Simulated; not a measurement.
Reactions of C2H8FNSi (`CN[SiH](C)F`).

Gas-phase electronic energies from the program, PBE0-D4/def2-TZVP geometries. CCSD(T)/CBS is the MP2 limit (def2-TZVPP, def2-QZVPP) plus CCSD(T) − MP2 in def2-TZVPP, frozen cores. This one scheme is used for every species. DFT in def2-TZVPP. No spin–orbit coupling; open shells (•) take unrestricted orbitals. Each species was taken in one conformer, which may not be the lowest.

```json
{"reaction": "`CN[SiH](C)F` → `C[SiH2]NCF`", "r2SCAN-D4 (kJ/mol)": "202", "CCSD/CBS(def2) (kJ/mol)": "212", "B2PLYP (kJ/mol)": "205", "HF/CBS(def2) (kJ/mol)": "210", "CCSD(T)/CBS(def2) (kJ/mol)": "210"}
{"reaction": "`CN[SiH](C)F` → `C[NH]`• + `C[SiH]F`•", "r2SCAN-D4 (kJ/mol)": "429", "CCSD/CBS(def2) (kJ/mol)": "461", "B2PLYP (kJ/mol)": "445", "HF/CBS(def2) (kJ/mol)": "340", "CCSD(T)/CBS(def2) (kJ/mol)": "470"}
{"reaction": "`CN[SiH](C)F` → `CN([SiH3])CF`", "r2SCAN-D4 (kJ/mol)": "280", "CCSD/CBS(def2) (kJ/mol)": "288", "B2PLYP (kJ/mol)": "280", "HF/CBS(def2) (kJ/mol)": "282", "CCSD(T)/CBS(def2) (kJ/mol)": "286"}
{"reaction": "`CN[SiH](C)F` + H₂ → `CN[SiH2]F` + CH₄", "r2SCAN-D4 (kJ/mol)": "-16", "CCSD/CBS(def2) (kJ/mol)": "-22", "B2PLYP (kJ/mol)": "-26", "HF/CBS(def2) (kJ/mol)": "-42", "CCSD(T)/CBS(def2) (kJ/mol)": "-18"}
{"reaction": "`CN[SiH](C)F` + `CB(C)CO` → `C[SiH](F)CO` + `CNB(C)C`", "r2SCAN-D4 (kJ/mol)": "-49", "CCSD/CBS(def2) (kJ/mol)": "-47", "B2PLYP (kJ/mol)": "-52", "HF/CBS(def2) (kJ/mol)": "-40", "CCSD(T)/CBS(def2) (kJ/mol)": "-49"}
{"reaction": "`CN[SiH](C)F` + `BC` → `BC[SiH](C)F` + CH₃NH₂", "r2SCAN-D4 (kJ/mol)": "50", "CCSD/CBS(def2) (kJ/mol)": "53", "B2PLYP (kJ/mol)": "55", "HF/CBS(def2) (kJ/mol)": "62", "CCSD(T)/CBS(def2) (kJ/mol)": "51"}
{"reaction": "`CN[SiH](C)F` → `N[SiH2]CCF`", "r2SCAN-D4 (kJ/mol)": "208", "CCSD/CBS(def2) (kJ/mol)": "213", "B2PLYP (kJ/mol)": "211", "HF/CBS(def2) (kJ/mol)": "212", "CCSD(T)/CBS(def2) (kJ/mol)": "212"}
{"reaction": "`CN[SiH](C)F` + H₂O → `CN[SiH](C)O` + H–F", "r2SCAN-D4 (kJ/mol)": "51", "CCSD/CBS(def2) (kJ/mol)": "51", "B2PLYP (kJ/mol)": "52", "HF/CBS(def2) (kJ/mol)": "57", "CCSD(T)/CBS(def2) (kJ/mol)": "49"}
{"reaction": "`CN[SiH](C)F` + `O[SiH2]C(F)Cl` → `C[Si@H](F)[C@@H](F)Cl` + `CN[SiH2]O`", "r2SCAN-D4 (kJ/mol)": "8", "CCSD/CBS(def2) (kJ/mol)": "9", "B2PLYP (kJ/mol)": "7", "HF/CBS(def2) (kJ/mol)": "9", "CCSD(T)/CBS(def2) (kJ/mol)": "8"}
{"reaction": "`CN[SiH](C)F` + `O[SiH](O)S` → `C[SiH](F)S[SiH](O)O` + CH₃NH₂", "r2SCAN-D4 (kJ/mol)": "-16", "CCSD/CBS(def2) (kJ/mol)": "-7", "B2PLYP (kJ/mol)": "-7", "HF/CBS(def2) (kJ/mol)": "4", "CCSD(T)/CBS(def2) (kJ/mol)": "-11"}
```

Largest T1 diagnostic: 0.013, for `C[NH]`•.

Wall times of runs on species here (2 to 15 atoms): CCSD(T)/def2-QZVPP single point (5 runs), 0.15 to 6.5 s each on 2 threads, plus one NVIDIA H100 GPU for one of the runs; r2SCAN-D4/def2-TZVPP single point (23 runs), 0.2 to 9.5 s each on 2 to 4 threads, plus one NVIDIA H100 GPU for one of the runs; PBE0-D4/def2-TZVP relaxation (23 runs), 0.15 s to 1.7 min each on 2 to 4 threads, plus one NVIDIA H100 GPU for one of the runs; CCSD(T)/def2-TZVPP single point (23 runs), 0.1 s to 15 min each on 2 to 4 threads, plus one NVIDIA H100 GPU for 2 of the runs. They ran on various AMD EPYC, Arm Neoverse and Intel Xeon processors (where recorded). Some hosts and some GPUs were shared, so the times are rough. The program was a development build.
